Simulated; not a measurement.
Starting geometry of a relaxation: [W(O)2(OH)2]+ (intended: bonds 2 H–O, 4 O–W), flat 2D drawing taken as the geometry.

```xyz
7

W     -0.0001     0.2395     0.0000
O     -0.0001     2.0192     0.0000
O     -0.0001    -1.5403     0.0000
O     -1.7798     0.2395     0.0000
H     -2.2634    -0.5981     0.0000
O      1.7796     0.2395     0.0000
H      2.2638    -0.5992     0.0000
```
Charge +1, spin multiplicity 2.

Task: Where does a relaxation with PBE0/def2-TZVP with def2 ECPs, unrestricted as run take it?

Result: After 8 energy evaluations the energy has fallen by 11.2 kcal/mol and the intended bonds are there. The end point (C2v): saddle of order 2, 358i, 153i cm⁻¹. The lowest imaginary mode moves mainly O3, O2, H7, H5, O6. The symmetry of the start probably held the run here.
Displaced along the imaginary mode, the structure relaxes by a further 106.0 kcal/mol and now the bonds are those of the previous point (now against before: O–W 1.68/1.81/1.83 against 1.72/1.79/1.86 Å; sorted bond angles differing by up to 68°, as the flat cross of four O around W folds into a distorted tetrahedron). The end point (Cs): minimum.

Final geometry:
```xyz
7

W      0.0000     0.1450    -0.2585
O      0.0002     1.7710    -1.0980
O     -0.0001    -0.8575    -1.6104
O     -1.4905    -0.0677     0.7516
H     -2.3729    -0.4612     0.7814
O      1.4905    -0.0679     0.7516
H      2.3727    -0.4616     0.7814
```

At the end point <S²> = 0.78. Spin–orbit coupling is left out, which matters for heavy atoms. The multiplicity was held at 2; other spin states were not compared, and one may lie lower. Bonds are judged by distance (1.2 times the sum of covalent radii, 1.32 for bridging hydrogen, 1.5 where pieces are held stiffly; atoms across a flat four-ring of two O, N, S or halogen bridges, and doubly bridged s-block atoms, are not joined).
